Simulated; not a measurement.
Relaxations of different proposals for one formula. ZnH2. Multiplicity 3 throughout.

Atoms are numbered as in this geometry, which each start damages in one way:

```xyz
3

Zn     0.0000     0.0000     0.0000
H      0.2464    -1.4780     0.0797
H     -0.2464     1.4780    -0.0797
```
Charge 0, spin multiplicity 3.

A. bond Zn1-H2 stretched by 1.4 A
B. all coordinates scaled by 0.88
C. bond Zn1-H3 stretched by 1.4 A
D. all coordinates scaled by 1.25

Question: Which candidates end with the intended bonds (PBE/def2-TZVP, unrestricted)?

Answer: B. The others end as: A → separated HZn + H (closest contact Zn···H 5.3 Å); C → separated HZn + H (closest contact Zn···H 5.3 Å); D → separated HZn + H (closest contact Zn···H 5.3 Å).

```tsv
	first stationary point	ΔE (kcal/mol)
A	no bound minimum reached	8.8
B	saddle of order 2 (D∞h; mode on H; against the end: H–Zn 1.62 against 1.71 Å; sorted bond angles differing by up to 115°, perhaps another electronic state)	0.0
C	no bound minimum reached	8.8
D	saddle of order 3 (D∞h; mode on H)	8.8
```

A symmetric start tends to keep its symmetry and may stop on a saddle point; such points were followed down their imaginary modes. ΔE is the electronic energy of the final structure above the lowest one found. Bonds are judged by distance (1.2 times the sum of covalent radii, 1.32 for bridging hydrogen, 1.5 where pieces are held stiffly; atoms across a flat four-ring of two O, N, S or halogen bridges, and doubly bridged s-block atoms, are not joined). These are local relaxations, not a global search.
The multiplicity was held at 3; other spin states were not compared, and one may lie lower.
A, C, D: Which piece holds the spin is not read from the run.
A, C, D: Distances between the pieces and their soft modes are only loosely converged.
B: Runs at its linear first point give bends that are not degenerate, as for one component of a Π or Δ state.
